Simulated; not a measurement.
Calculated with an electronic-structure code (gas phase, PBE0-D4/def2-TZVP geometries, no zero-point term in ΔE). CBS: MP2 limit from def2 TZ/QZ plus the TZ coupled-cluster correction, frozen cores. DFT in def2-TZVPP. def2 core potentials past Kr. For Se, Te outer-core shells are correlated without core-valence functions, which leaves a few kJ/mol of doubt a bond. Scalar relativity is left out up to krypton. One conformer a species, not always the lowest.

Consider the formal exchange of groups at a Te–C bond: `[Se]=C[TeH]` + `COC=S` → `COC(=S)[TeH]` + `C=[Se]`.

`[Se]=C[TeH]`:

Z-matrix (Å, degrees):
```
C
Se 1 1.756
Te 1 2.061 2 124.9
H 1 1.088 2 121.3 3 180.0
H 3 1.663 1 94.5 2 180.0
```

`COC=S`:

Z-matrix (Å, degrees):
```
C
O 1 1.425
H 1 1.087 2 106.3
H 1 1.093 2 110.7 3 118.9
H 1 1.093 2 110.7 3 -118.9
C 2 1.323 1 116.4 3 -179.9
S 6 1.610 2 124.1 1 180.0
H 6 1.096 2 113.7 1 0.0
```

`COC(=S)[TeH]`:

Cartesian coordinates in Å:
```
C 0.486 -0.549 -0.926
O 1.060 0.124 0.185
C 0.320 0.677 1.124
S 0.978 1.444 2.393
Te -1.798 0.654 1.128
H 1.327 -0.896 -1.523
H -0.109 -1.402 -0.593
H -0.128 0.135 -1.515
H -2.136 -0.187 -0.273
```

`C=[Se]`:

```xyz
4

C     0.110   -0.048    0.087
Se   -1.182    0.518   -0.932
H    -0.034   -0.224    1.150
H     1.105   -0.245   -0.305
```

```json
{"level": "ωB97M-V", "ΔE (eV)": "0.22"}
{"level": "r2SCAN", "ΔE (eV)": "0.30"}
{"level": "SCS-MP2/def2-TZVPP", "ΔE (eV)": "0.25"}
{"level": "MP2/CBS(def2)", "ΔE (eV)": "0.20"}
```

Q: What does CCSD(T)/CBS give? (Estimate.)

A: Computed: +0.19 eV. The listed levels differ from it by 0.03, 0.11, 0.06, 0.01 eV.

Largest T1 diagnostic among the species: 0.017.

In def2-TZVPP, CCSD(T) changes the Hartree–Fock value by −0.13 eV (the triples alone add −0.03 eV) and MP2 changes it by −0.12 eV. The D4 term adds −0.08 eV with B3LYP and −0.04 eV with PBE0; it sums over pairs of atoms, weighted by their polarisabilities, and B3LYP, whose exchange is more repulsive, gets the larger term.

B3LYP here is the variant with VWN-RPA as its local correlation; programs differ in this.

CCSD(T)/CBS has its own doubt, a few kJ/mol and more with outer-core shells, so smaller differences from it don't rank the levels.

Wall-clock times of runs on species here (4 to 9 atoms): PBE0-D4/def2-TZVPP single point (4 runs), 0.55 to 3.3 s each; B97M-V/def2-TZVPP single point (3 runs), 2 to 8.5 s each; wB97M-V/def2-TZVPP single point (4 runs), 2 to 12 s each; PBE0-D4/def2-TZVP relaxation (4 runs), 2.4 to 42 s each; CCSD(T)/def2-TZVPP single point (4 runs), 3 s to 3.5 min each; PBE0-D4/def2-TZVP vibrational analysis (3 runs), 11 to 75 s each. They ran on 2 to 4 threads of various Arm Neoverse and Intel Xeon processors. The hosts were shared, so the times are rough. The program was a development build.
